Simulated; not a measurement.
The same hydrolysis along the group C, Si, Ge.

Program: an electronic-structure code. Geometries: PBE0-D4/def2-TZVP. ΔE: electronic, gas phase. CBS: MP2 limit from def2 TZ/QZ plus the TZ coupled-cluster correction, frozen cores. Small cases extrapolate CCSD(T) itself. For Ge outer-core shells are correlated without core-valence functions, which leaves a few kJ/mol of doubt a bond. Scalar relativity is left out up to krypton. Each species was taken in one conformer, which may not be the lowest.

(1) Order these by ΔE at CCSD(T)/CBS, lowest first. (Best estimate.)
A. `O[SiH2][SiH2]O` + H₂O → `O[SiH2]O` + `O[SiH3]`
B. `[OH][GeH2][GeH2][OH]` + H₂O → `[OH][GeH2][OH]` + `[OH][GeH3]`
C. `OCCO` + H₂O → `OCO` + CH₃OH

Largest T1 diagnostic: 0.012, for `[OH][GeH2][GeH2][OH]`.

Extrapolated directly: `OCCO` + H₂O → `OCO` + CH₃OH.

Results:

(1) A (-29.6 kcal/mol), B (-3.8 kcal/mol), C (+8.2 kcal/mol).

Wall-clock times of runs on species here: PBE0-D4/def2-TZVP vibrational analysis (8 runs), 0.8 s to 3 min each. They ran on 2 to 4 threads of various AMD EPYC, Arm Neoverse and Intel Xeon processors (where recorded). Some shared hosts; development build.
